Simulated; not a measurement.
CClNSi, SMILES `[C-]#[N+][Si]Cl` (charge 0, multiplicity 3).

Cartesian coordinates (Å):
```xyz
4

C     -2.0075    -0.3276    -0.0098
N     -0.8953     0.0690    -0.0010
Si     0.6597     0.7665     0.0134
Cl     2.2432    -0.5080    -0.0025
```
Charge 0, spin multiplicity 3.

**Question.** Give the natural occupations of the active orbitals, the CASSCF energy and the corrected energy for frozen-core SC-NEVPT2@CASSCF(6e,6o)/cc-pVTZ // PBE0-D3(BJ)/def2-TZVP run with an electronic-structure code.

**Answer.** 
- natural occupations: 1.96, 1.95, 1.00, 1.00, 0.05, 0.05
- CASSCF energy: -840.8415 Ha
- corrected energy: -841.3370 Ha
